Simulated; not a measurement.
Program: an electronic-structure code. Geometries: PBE0-D4/def2-TZVP. ΔE: electronic, gas phase. CCSD(T)/CBS is the MP2 limit (def2-TZVPP, def2-QZVPP) plus CCSD(T) − MP2 in def2-TZVPP, frozen cores. Functionals use def2-TZVPP. Each species was taken in one conformer, which may not be the lowest.

Reaction (isomerisation): `CS[Si]O[SiH3]` → `O=C([SiH3])S[SiH3]`

`CS[Si]O[SiH3]`:

```xyz
11

C    -0.555    1.948    0.944
S     0.707    1.279    2.058
Si    1.357   -0.609    1.289
O     0.435   -0.756   -0.076
Si    0.180   -1.803   -1.321
H    -0.717    1.271    0.108
H    -0.218    2.917    0.577
H    -1.482    2.076    1.503
H    -1.239   -2.235   -1.295
H     1.067   -2.988   -1.191
H     0.465   -1.101   -2.596
```

`O=C([SiH3])S[SiH3]`:

```xyz
11

O     0.316   -1.119    0.756
C    -0.167   -0.036    0.542
Si   -1.133    0.970    1.870
S    -0.034    0.762   -1.055
Si    1.098   -0.824   -1.985
H    -2.505    1.215    1.359
H    -0.436    2.265    2.068
H    -1.157    0.174    3.117
H     2.396   -1.005   -1.298
H     1.312   -0.325   -3.366
H     0.310   -2.076   -2.009
```

Question: Is it downhill or uphill in electronic energy at CCSD(T)/CBS, and by how much? (Estimate.)

Answer: The calculation gave: Uphill: ΔE = +212.4 kJ/mol.

Question: What do these levels give: PBE, CCSD/def2-TZVPP, CCSD(T)/def2-TZVPP, HF/def2-QZVPP, HF/CBS(def2), CCSD/CBS(def2)? (Best estimate.)

Answer: Computed: PBE 181.9, CCSD/def2-TZVPP 215.5, CCSD(T)/def2-TZVPP 207.3, HF/def2-QZVPP 221.3, HF/CBS(def2) 221.6, CCSD/CBS(def2) 220.6 kJ/mol.

Largest T1 diagnostic among the species: 0.017.

In def2-TZVPP, CCSD(T) changes the Hartree–Fock value by −11.7 kJ/mol (the triples alone add −8.2 kJ/mol) and MP2 changes it by −9.6 kJ/mol. From PBE to PBE0 (25 % exact exchange), in def2-TZVPP and without D4, ΔE moves by +15.5 kJ/mol.

Wall times of runs on species here (11 atoms): PBE0-D4/def2-TZVPP single point (2 runs), 2.9 to 4.2 s each; MP2/def2-QZVPP single point (2 runs), 20 to 29 s each; PBE0-D4/def2-TZVP relaxation (2 runs), 39 to 46 s each; PBE0-D4/def2-TZVP vibrational analysis, 2.1 min; CCSD(T)/def2-TZVPP single point (2 runs), 1.7 to 2.8 min each. They ran on 4 threads of Arm Neoverse V1 or Intel Xeon Platinum 8488C. The hosts were shared, and the program was a development build.
